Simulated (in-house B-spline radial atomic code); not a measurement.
Inner levels of plutonium as electrons are removed. A shift is the extra binding of the orbital against the neutral atom ([Rn] 5f6 7s2). Computed with a radial B-spline atomic code at the basis-set limit: non-relativistic Hartree-Fock, average of the configuration, point nuclei.

This level leaves out relativity, spin-orbit splitting included, which matters for heavy ions.

```json
{"ion": "Pu40+", "configuration": "[Kr] 4d10 4f8", "shift of 2s (eV)": "1523.21", "shift of 2p (eV)": "1525.04", "shift of 4p (eV)": "1358.79", "radius of 2s (bohr)": "0.067218", "radius of 2p (bohr)": "0.056721", "radius of 4p (bohr)": "0.33778", "Σ<r²> (bohr²)": "3.5949"}
{"ion": "Pu41+", "configuration": "[Kr] 4d10 4f7", "shift of 2s (eV)": "1609.35", "shift of 2p (eV)": "1610.84", "shift of 4p (eV)": "1426.96", "radius of 2s (bohr)": "0.06722", "radius of 2p (bohr)": "0.056723", "radius of 4p (bohr)": "0.33611", "Σ<r²> (bohr²)": "3.4493"}
{"ion": "Pu42+", "configuration": "[Kr] 4d10 4f6", "shift of 2s (eV)": "1696.95", "shift of 2p (eV)": "1698.09", "shift of 4p (eV)": "1495.9", "radius of 2s (bohr)": "0.067222", "radius of 2p (bohr)": "0.056725", "radius of 4p (bohr)": "0.33443", "Σ<r²> (bohr²)": "3.3085"}
{"ion": "Pu43+", "configuration": "[Kr] 4d10 4f5", "shift of 2s (eV)": "1785.99", "shift of 2p (eV)": "1786.79", "shift of 4p (eV)": "1565.6", "radius of 2s (bohr)": "0.067224", "radius of 2p (bohr)": "0.056727", "radius of 4p (bohr)": "0.33276", "Σ<r²> (bohr²)": "3.1721"}
{"ion": "Pu44+", "configuration": "[Kr] 4d10 4f4", "shift of 2s (eV)": "1876.49", "shift of 2p (eV)": "1876.92", "shift of 4p (eV)": "1636.06", "radius of 2s (bohr)": "0.067226", "radius of 2p (bohr)": "0.056729", "radius of 4p (bohr)": "0.3311", "Σ<r²> (bohr²)": "3.0401"}
{"ion": "Pu45+", "configuration": "[Kr] 4d10 4f3", "shift of 2s (eV)": "1968.43", "shift of 2p (eV)": "1968.5", "shift of 4p (eV)": "1707.26", "radius of 2s (bohr)": "0.067227", "radius of 2p (bohr)": "0.056731", "radius of 4p (bohr)": "0.32944", "Σ<r²> (bohr²)": "2.9122"}
{"ion": "Pu46+", "configuration": "[Kr] 4d10 4f2", "shift of 2s (eV)": "2061.81", "shift of 2p (eV)": "2061.51", "shift of 4p (eV)": "1779.21", "radius of 2s (bohr)": "0.067229", "radius of 2p (bohr)": "0.056733", "radius of 4p (bohr)": "0.32779", "Σ<r²> (bohr²)": "2.7882"}
{"ion": "Pu47+", "configuration": "[Kr] 4d10 4f1", "shift of 2s (eV)": "?", "shift of 2p (eV)": "?", "shift of 4p (eV)": "?", "radius of 2s (bohr)": "?", "radius of 2p (bohr)": "?", "radius of 4p (bohr)": "?", "Σ<r²> (bohr²)": "?"}
{"ion": "Pu48+", "configuration": "[Kr] 4d10", "shift of 2s (eV)": "?", "shift of 2p (eV)": "?", "shift of 4p (eV)": "?", "radius of 2s (bohr)": "?", "radius of 2p (bohr)": "?", "radius of 4p (bohr)": "?", "Σ<r²> (bohr²)": "?"}
{"ion": "Pu49+", "configuration": "[Kr] 4d9", "shift of 2s (eV)": "2350.3", "shift of 2p (eV)": "2350.06", "shift of 4p (eV)": "1994.27", "radius of 2s (bohr)": "0.067223", "radius of 2p (bohr)": "0.056729", "radius of 4p (bohr)": "0.32316", "Σ<r²> (bohr²)": "2.4201"}
{"ion": "Pu50+", "configuration": "[Kr] 4d8", "shift of 2s (eV)": "?", "shift of 2p (eV)": "?", "shift of 4p (eV)": "?", "radius of 2s (bohr)": "?", "radius of 2p (bohr)": "?", "radius of 4p (bohr)": "?", "Σ<r²> (bohr²)": "?"}
{"ion": "Pu51+", "configuration": "[Kr] 4d7", "shift of 2s (eV)": "2548.35", "shift of 2p (eV)": "2549.77", "shift of 4p (eV)": "2133.74", "radius of 2s (bohr)": "0.067204", "radius of 2p (bohr)": "0.05671", "radius of 4p (bohr)": "0.3205", "Σ<r²> (bohr²)": "2.1654"}
```

Task: Fill in the row of Pu47+.

Result: shift of 2s (eV): 2156.62; shift of 2p (eV): 2155.96; shift of 4p (eV): 1851.9; radius of 2s (bohr): 0.067231; radius of 2p (bohr): 0.056735; radius of 4p (bohr): 0.32614; Σ<r²> (bohr²): 2.668.

Task: Fill in the row of Pu48+.

Result: shift of 2s (eV): 2252.86; shift of 2p (eV): 2251.83; shift of 4p (eV): 1925.32; radius of 2s (bohr): 0.067233; radius of 2p (bohr): 0.056737; radius of 4p (bohr): 0.3245; Σ<r²> (bohr²): 2.5514.

Task: Fill in the row of Pu50+.

Result: shift of 2s (eV): 2448.8; shift of 2p (eV): 2449.37; shift of 4p (eV): 2063.74; radius of 2s (bohr): 0.067214; radius of 2p (bohr): 0.056719; radius of 4p (bohr): 0.32182; Σ<r²> (bohr²): 2.2914.

Timing: 13 timed runs behind this took 0.05 to 0.18 s of wall time each (median 0.08 s), on one thread (processor not recorded).
